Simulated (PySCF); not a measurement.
# A ladder for the ionisation energy of At²⁺

At²⁺ [Xe] 4f14 5d10 6s2 6p3 (4S) → At³⁺ [Xe] 4f14 5d10 6s2 6p2 (3P). Scalar values calculated with PySCF 2.14 in aug-cc-pwCVTZ-DK3 (spin-free X2C; valence: [Xe] 4f14 5d10 frozen; valence and next inner shell: [Kr] 4d10 4f14 frozen). The spin-orbit shift comes from two-component X2C-1e calculations (generalised Hartree-Fock, GHF, and MP2 on its spinors, GMP2) in x2c-TZVPPall-2c: GMP2 gives 28.772 eV without and 26.420 eV with screened spin-orbit coupling, a shift of -2.352 eV (GHF: -2.326 eV). Sums use unrounded values; where a UHF row is shifted, it takes the GHF shift.

| method | scalar (eV) |
| --- | --- |
| UHF | 28.230 |
| r2SCANh | 28.902 |
| MN15 | 28.899 |
| LDA | 28.860 |
| PBE | 28.615 |
| PBE0 | 28.735 |
| r2SCAN | 28.873 |
| MP2 (valence) | 28.607 |
| SCS-MP2 (valence) | 28.496 |
| MP2 (valence and next inner shell) | 28.909 |
| SCS-MP2 (valence and next inner shell) | 28.709 |
| CCSD (valence) | 28.616 |
| CCSD(T) (valence) | 28.635 |

Q: Form a composite estimate from CCSD(T) (valence) and the spin-orbit shift, and compare it with the reference, 26.58 ± 0.05 eV (semi-empirical (NIST evaluation); NIST Atomic Spectra Database, ionization energies).

A: 28.635 + (-2.352) = 26.283 eV, an error of -0.297 eV.

The errors of the correlated levels include the incompleteness of the basis and the frozen core, so a lower level can come closer by cancellation.
